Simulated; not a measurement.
Species: Pu. Configuration: [Rn] 5f6 7s2. Calculated with a radial shooting solver on a logarithmic mesh with Libxc functionals: scalar-relativistic Kohn-Sham, exchange-only LDA, spin-polarised, spherical densities, finite nucleus; open shells are filled with parallel spins first (spin-orbit coupling, left out, can overturn this in heavy ions); Fermi nuclear charge, rms radius 5.8948 fm.

Normalised radial functions P(r) = r R(r), r in bohr:

```
   r/bohr * 7s up (the largest magnitude, 0.521, reaches the edge; | marks zero)
 0.001949                             | *
 0.003176                             | *
 0.005173                             | *
 0.008361                             | *
  0.01362                             *
  0.02219                           * |
  0.03614                          *  |
  0.05841                             *
  0.09516                             |   *
    0.155                             *
   0.2525                       *     |
   0.4081                             |    *
   0.6648                             |   *
    1.083               *             |
    1.764                             |  *
    2.851                             |                          *
    4.645                             |                       *
    7.567                             |       *
    12.33                             |*
```

7s up: eigenvalue -3.433 eV, 6 radial nodes at r = 0.0148, 0.0611, 0.157, 0.344, 0.728, 1.69 bohr, <r> = 4.08 bohr, 90 % of the charge inside 6.05 bohr.

Timing: the run behind this took 2.1 s on one thread (processor not recorded).
